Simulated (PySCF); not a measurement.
Cartesian coordinates (Å):
```xyz
9

C     -0.6198    -0.7392     0.0482
Si    -0.2549     1.0758     0.0307
C      0.8849    -0.3790    -0.0802
H     -0.9199    -1.2127     0.9758
H     -1.0766    -1.1991    -0.8204
H     -0.5466     1.8609    -1.1809
H     -0.3312     1.8413     1.2869
H      1.5106    -0.6313     0.7680
H      1.3535    -0.6167    -1.0281
```
Charge 0, spin multiplicity 1.

Q: What total energy, HOMO–LUMO gap and LUMO does B3LYP-D3(BJ)/def2-TZVP run with PySCF give?

A: 
```yaml
total_energy: -369.3432 Ha
HOMO–LUMO gap: 6.80 eV
LUMO: 0.07 eV
```
